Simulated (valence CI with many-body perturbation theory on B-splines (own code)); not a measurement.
## E1 transitions of Bk82+

Level of theory: configuration interaction combined with many-body perturbation theory (CI+MBPT): five valence electrons over a frozen Dirac-Fock core [Ne], radial functions for each j: 11 s, 11 p, 10 d, 8 f, 5 g, 2 h, with the one-electron correlation potential Σ1, the two-electron term Σ2, the three-electron term Σ3, Breit, model QED; selected CI, second order for the rest, scaled by the run's own slope (own B-spline code, finite nucleus).

The last digits are not significant, and no measured levels were compared; by estimate large intervals hold to a few tenths of a per cent, small ones and those within an open d or f shell to about a per cent. Among the levels kept, up to 3400 cm⁻¹ of a level comes from second order outside the variational space, and about a tenth of that is noise between levels of different J, which matters for small intervals.

Lines 151 to 200 of 596 in falling wavelength, among levels below 280.98 Ry, chosen from the strongest by gf and those to the six lowest levels. Wavelengths and rates use the calculated energies. Electric multipoles are in the length gauge, E1 and E2 with the static RPA response of the core. Weak lines are less certain than strong ones. Lines between different terms over intervals too small for the method are left out, as are lines whose strength nearly cancels. The highest levels of a list are the least certain.

Levels are named by their leading jj configuration (3d3/2^4 stands for four electrons in 3d with j = 3/2), which in mixed levels can hold well under half, so a name can repeat and another be missing. Letters in brackets count levels of one name in rising energy.

```csv
λ vac (Å),Upper,Lower,A (s⁻¹),log gf,Branch %
19.44,(3s 3p1/2^2 3d3/2 3d5/2) J=5/2 [a],(3s 3p1/2^2 3p3/2 3d3/2) J=3/2 [a],9.61e+11,-0.49,75.3
19.43,(3s 3p1/2^2 3d3/2 3d5/2) J=3/2 [b],(3s 3p1/2^2 3p3/2 3d3/2) J=3/2 [b],6.15e+11,-0.86,44.5
19.43,(3s^2 3p1/2 3d3/2 3d5/2) J=3/2 [b],(3s^2 3p1/2 3p3/2 3d3/2) J=1/2 [b],9.20e+11,-0.68,1.4
19.42,(3s 3p1/2 3p3/2^2 3d5/2) J=3/2 [a],(3s 3p1/2 3p3/2^3) J=3/2 [a],1.05e+12,-0.62,9.3
19.42,(3s 3p1/2^2 3p3/2 3d5/2) J=7/2 [a],(3s 3p1/2^2 3p3/2^2) J=5/2,1.26e+12,-0.24,70.0
19.40,(3s 3p1/2^2 3p3/2 3d5/2) J=3/2 [b],(3s 3p1/2^2 3p3/2^2) J=1/2,8.63e+11,-0.71,11.6
19.38,(3s 3p1/2 3p3/2^2 3d5/2) J=3/2 [d],(3s 3p1/2 3p3/2^3) J=3/2 [b],1.47e+12,-0.48,5.4
19.38,(3s^2 3p1/2 3d3/2 3d5/2) J=3/2 [a],(3s^2 3p1/2 3p3/2 3d3/2) J=1/2 [a],4.57e+11,-0.99,21.6
19.37,(3s^2 3p3/2 3d3/2 3d5/2) J=1/2 [b],(3s^2 3p3/2^2 3d3/2) J=3/2 [b],1.33e+12,-0.83,4.1
19.35,(3s^2 3p1/2 3d3/2 3d5/2) J=5/2 [b],(3s^2 3p1/2 3p3/2 3d3/2) J=5/2 [a],4.05e+11,-0.87,9.7
19.35,(3s 3p1/2 3p3/2^2 3d5/2) J=5/2 [b],(3s 3p1/2 3p3/2^3) J=3/2 [a],1.01e+12,-0.47,8.6
19.34,(3s 3p1/2 3p3/2^2 3d5/2) J=5/2 [d],(3s 3p1/2 3p3/2^3) J=5/2,1.19e+12,-0.40,13.1
19.33,(3s^2 3p1/2 3p3/2 3d5/2) J=7/2 [b],(3s^2 3p1/2 3p3/2^2) J=5/2,2.07e+12,-0.03,99.9
19.31,(3s^2 3p1/2 3d3/2 3d5/2) J=5/2 [a],(3s^2 3p1/2 3p3/2 3d3/2) J=3/2 [a],1.49e+12,-0.30,49.5
19.31,(3s^2 3p3/2 3d3/2 3d5/2) J=5/2 [d],(3s^2 3p3/2^2 3d3/2) J=3/2 [b],1.21e+12,-0.39,2.7
19.27,(3s 3p1/2^2 3d5/2^2) J=5/2,(3s 3p1/2^2 3p3/2 3d5/2) J=7/2 [a],2.48e+11,-1.08,9.6
19.26,(3s^2 3p1/2 3d5/2^2) J=1/2,(3s^2 3p1/2 3p3/2 3d5/2) J=1/2,8.58e+11,-1.02,27.3
19.26,(3s 3p1/2^2 3d3/2 3d5/2) J=9/2,(3s 3p1/2^2 3p3/2 3d3/2) J=7/2,1.21e+12,-0.17,88.9
19.25,(3s 3p1/2^2 3d3/2 3d5/2) J=3/2 [a],(3s 3p1/2^2 3p3/2 3d3/2) J=1/2 [a],8.71e+11,-0.71,64.2
19.25,(3s^2 3p3/2 3d3/2 3d5/2) J=3/2 [b],(3s^2 3p3/2^2 3d3/2) J=1/2,2.75e+11,-1.21,0.7
19.25,(3s^2 3p3/2^2 3d5/2) J=3/2,(3s^2 3p3/2^3) J=3/2,2.13e+12,-0.32,82.4
19.23,(3s^2 3p1/2 3d3/2 3d5/2) J=1/2,(3s^2 3p1/2 3p3/2 3d3/2) J=1/2 [a],1.17e+12,-0.89,72.2
19.22,(3s 3p1/2^2 3d5/2^2) J=1/2,(3s 3p1/2^2 3p3/2 3d5/2) J=3/2 [b],1.47e+12,-0.79,49.5
19.21,(3s^2 3p3/2 3d3/2 3d5/2) J=5/2 [c],(3s^2 3p3/2^2 3d3/2) J=3/2 [a],1.61e+12,-0.27,2.9
19.19,(3s^2 3p1/2 3d5/2^2) J=9/2,(3s^2 3p1/2 3p3/2 3d5/2) J=9/2,6.55e+11,-0.44,28.4
19.16,(3s 3p1/2 3p3/2^2 3d5/2) J=5/2 [f],(3s 3p1/2 3p3/2^3) J=3/2 [b],2.10e+12,-0.16,6.2
19.15,(3s^2 3p1/2 3d5/2^2) J=1/2,(3s^2 3p1/2 3p3/2 3d5/2) J=3/2 [b],2.19e+12,-0.62,69.5
19.13,(3s 3p1/2 3p3/2^2 3d5/2) J=7/2 [e],(3s 3p1/2 3p3/2^3) J=5/2,2.15e+12,-0.02,13.7
19.13,(3s^2 3p1/2 3d3/2 3d5/2) J=7/2 [b],(3s^2 3p1/2 3p3/2 3d3/2) J=5/2 [b],1.33e+12,-0.24,2.4
19.13,(3s^2 3p3/2 3d3/2 3d5/2) J=7/2 [c],(3s^2 3p3/2^2 3d3/2) J=5/2,2.06e+12,-0.04,4.1
19.12,(3s 3p1/2^2 3d3/2 3d5/2) J=3/2 [a],(3s 3p1/2^2 3p3/2 3d3/2) J=3/2 [a],2.96e+11,-1.19,21.9
19.11,(3s^2 3p1/2 3d5/2^2) J=3/2,(3s^2 3p1/2 3p3/2 3d5/2) J=5/2 [a],3.98e+11,-1.06,13.3
19.10,(3s 3p1/2^2 3d5/2^2) J=1/2,(3s 3p1/2^2 3p3/2 3d5/2) J=1/2,7.58e+11,-1.08,25.5
19.06,(3s 3p1/2 3p3/2^2 3d5/2) J=3/2 [b],(3s 3p1/2 3p3/2^3) J=3/2 [a],7.91e+11,-0.76,6.9
19.05,(3s^2 3p3/2 3d3/2 3d5/2) J=3/2 [c],(3s^2 3p3/2^2 3d3/2) J=1/2,1.49e+12,-0.49,2.2
19.05,(3s^2 3p3/2^2 3d5/2) J=5/2 [b],(3s^2 3p3/2^3) J=3/2,2.98e+12,-0.01,95.5
19.05,(3s^2 3p1/2 3p3/2 3d5/2) J=5/2 [b],(3s^2 3p1/2 3p3/2^2) J=3/2,2.10e+12,-0.16,82.0
19.04,(3s 3p1/2 3p3/2^2 3d5/2) J=3/2 [e],(3s 3p1/2 3p3/2^3) J=1/2,1.92e+12,-0.38,7.4
19.03,(3s^2 3p1/2 3d5/2^2) J=5/2,(3s^2 3p1/2 3p3/2 3d5/2) J=5/2 [a],1.49e+12,-0.32,55.1
19.01,(3s 3p1/2 3p3/2^2 3d5/2) J=5/2 [e],(3s 3p1/2 3p3/2^3) J=5/2,7.91e+11,-0.59,4.8
19.00,(3s 3p1/2^2 3d5/2^2) J=5/2,(3s 3p1/2^2 3p3/2 3d5/2) J=5/2,1.46e+12,-0.32,56.6
18.97,(3s^2 3p1/2 3d5/2^2) J=3/2,(3s^2 3p1/2 3p3/2 3d5/2) J=3/2 [a],1.71e+12,-0.43,57.1
18.96,(3s^2 3p1/2 3p3/2 3d5/2) J=3/2 [b],(3s^2 3p1/2 3p3/2^2) J=5/2,1.89e+11,-1.39,12.7
18.94,(3s 3p1/2^2 3d5/2^2) J=3/2,(3s 3p1/2^2 3p3/2 3d5/2) J=3/2 [a],9.35e+11,-0.70,35.1
18.90,(3s 3p1/2^2 3d3/2 3d5/2) J=7/2 [b],(3s 3p1/2^2 3p3/2 3d3/2) J=7/2,1.56e+11,-1.18,11.4
18.90,(3s^2 3p3/2 3d3/2 3d5/2) J=3/2 [c],(3s^2 3p3/2^2 3d3/2) J=3/2 [a],6.47e+11,-0.86,1.0
18.87,(3s^2 3p3/2 3d3/2 3d5/2) J=5/2 [c],(3s^2 3p3/2^2 3d3/2) J=5/2,6.18e+11,-0.70,1.1
18.87,(3s 3p1/2 3p3/2^2 3d5/2) J=5/2 [c],(3s 3p1/2 3p3/2^3) J=3/2 [a],1.17e+12,-0.43,6.8
18.86,(3s 3p1/2^2 3d5/2^2) J=9/2,(3s 3p1/2^2 3p3/2 3d5/2) J=9/2,6.33e+11,-0.47,27.7
18.85,(3s 3p1/2^2 3p3/2 3d5/2) J=7/2 [b],(3s 3p1/2^2 3p3/2^2) J=5/2,6.16e+11,-0.58,5.9
```

How does gf follow from A for the line at 19.00 Å?

gf = 1.4992 × (2J+1)_upper × A / σ², with σ = 5263995 cm⁻¹ and 2J+1 = 6: gf = 0.474.

The calculation behind this took 3.5 min (wall time) on one thread of Intel Xeon Platinum 8259CL (Skylake/Cascade Lake). The host was shared with other jobs.
